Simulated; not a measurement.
C4H13N2Si (SMILES CC(C)(C)N[SiH2][NH]), doublet, geometry from GFN2-xTB. Base run: PBE/STO-3G run with an electronic-structure code.

The program was given this input:
Input:
```yaml
crystal:
  periodic: [false, false, false]
  atoms:
    - {symbol: C, position_ang: [-1.43929946, -0.60210120, -1.25874826]}
    - {symbol: C, position_ang: [-1.11452609, 0.20299093, -0.00210525]}
    - {symbol: C, position_ang: [-1.97587689, 1.47610705, 0.02691534]}
    - {symbol: C, position_ang: [-1.42085974, -0.63418313, 1.25117763]}
    - {symbol: N, position_ang: [0.26488671, 0.60490912, -0.02862849]}
    - {symbol: Si, position_ang: [1.65063037, -0.40958775, -0.38545330]}
    - {symbol: N, position_ang: [2.72299624, -0.15477223, 0.86701315]}
    - {symbol: H, position_ang: [-1.14453952, -0.04278405, -2.14260525]}
    - {symbol: H, position_ang: [-0.90836043, -1.54938180, -1.25735933]}
    - {symbol: H, position_ang: [-2.50650997, -0.80396194, -1.30865345]}
    - {symbol: H, position_ang: [-3.03191333, 1.21875563, 0.02313012]}
    - {symbol: H, position_ang: [-1.76524936, 2.05933086, 0.92126911]}
    - {symbol: H, position_ang: [-1.76120123, 2.08994003, -0.84471760]}
    - {symbol: H, position_ang: [-0.80785869, -1.53149875, 1.25260894]}
    - {symbol: H, position_ang: [-2.47017268, -0.91815535, 1.27051360]}
    - {symbol: H, position_ang: [-1.19386753, -0.06451951, 2.14963564]}
    - {symbol: H, position_ang: [0.45383763, 1.28877014, 0.69041255]}
    - {symbol: H, position_ang: [1.23426674, -1.81697012, -0.24123353]}
    - {symbol: H, position_ang: [1.90490639, -0.13726150, -1.80647459]}
    - {symbol: H, position_ang: [3.67602941, 0.13412487, 0.71769085]}
basis:
  gaussian:
    orbitals: STO-3G
hamiltonian:
  xc: pbe
magnetization: {spin_polarized: true, initial_magnetization: 1}
```

The bond that is stretched is that between atoms 14 and 4. A test that says stable can miss a lower solution.

Each row names what was changed in the base input (with any setting that the change needs).

```tsv
change	ΔE vs base (mEh)	<S^2>	stability test says
base	0.000	0.753	minimum
spin_polarized = on; lower_state_search = off	0.000	0.753	undecided (no full test)
spin_polarized = on; lower_state_search = standard	0.000	0.753	minimum
bond × 1.25	30.101	0.753	minimum
spin_polarized = on; lower_state_search = off; bond × 1.25	30.101	0.753	undecided (no full test)
spin_polarized = on; lower_state_search = standard; bond × 1.25	30.101	0.753	minimum
bond × 1.5	89.078	0.753	minimum
spin_polarized = on; lower_state_search = off; bond × 1.5	89.078	0.753	undecided (no full test)
spin_polarized = on; lower_state_search = standard; bond × 1.5	89.078	0.753	minimum
bond × 1.8	157.6	0.753	minimum
spin_polarized = on; lower_state_search = off; bond × 1.8	157.6	0.753	undecided (no full test)
spin_polarized = on; lower_state_search = standard; bond × 1.8	157.6	0.753	minimum
bond × 2.2	211.4	1.455	minimum
spin_polarized = on; lower_state_search = off; bond × 2.2	212.5	1.463	undecided (no full test)
spin_polarized = on; lower_state_search = standard; bond × 2.2	211.4	1.455	minimum
bond × 3.0	225.9	1.739	minimum
spin_polarized = on; lower_state_search = off; bond × 3.0	226.6	1.742	undecided (no full test)
spin_polarized = on; lower_state_search = standard; bond × 3.0	225.9	1.739	minimum
```

On stretching, the SCF can end on different states; <S^2> shows the spin contamination of each.
